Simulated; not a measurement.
The numbers below are computed, except where a source is named.
P10+, 5 electrons, occupied as [He] 2s2 2p0.5 3p0.5 (fractional occupations, a model configuration). Level of theory: scalar-relativistic Kohn-Sham, PBE, spin-polarised, spherical densities, finite nucleus; open shells are filled with parallel spins first; Fermi nuclear charge, rms radius 3.1889 fm (a radial shooting solver on a logarithmic mesh with Libxc functionals).

Normalised radial functions P(r) = r R(r), r in bohr:

```
   r/bohr * 2s down, o 2p up, + 3p down (the largest magnitude, 1.58, reaches the edge; | marks zero, & curves that meet)
  0.00719                             &   *
 0.008995                             &    *
  0.01125                             &     *
  0.01397                             &      *
  0.01747                             +o      *
  0.02169                             |&        *
  0.02713                             |&         *
  0.03367                             |+o         *
  0.04212                             | +o         *
  0.05228                             | + o        *
  0.06541                             |  +  o      *
  0.08183                             |    +   o *
   0.1016                             |     + *   o
   0.1271                             |  *    +      o
   0.1577                         *   |         +        o
   0.1973                 *           |          +           o
   0.2448          *                  |          +             o
   0.3063    *                        |         +                o
   0.3802  *                          |     +                   o
   0.4756    *                        +                     o
    0.595          *           +      |               o
   0.7385               + *           |         o
   0.9239           +           *     |    o
    1.147           +               * | o
    1.435                +           *|o
     1.78                      +      &
    2.228                          +  &
    2.765                            +&
    3.459                             &
```

2s down: eigenvalue -494.07 eV, 1 radial node at r = 0.139 bohr, <r> = 0.450 bohr, 90 % of the charge inside 0.690 bohr. 2p up: eigenvalue -464.99 eV, 0 radial nodes, <r> = 0.392 bohr, 90 % of the charge inside 0.634 bohr. 3p down (empty): eigenvalue -181.94 eV, 1 radial node at r = 0.479 bohr, <r> = 1.05 bohr, 90 % of the charge inside 1.55 bohr.

Cost: the run behind this needed 0.09 s (wall time) on one thread (processor not recorded).
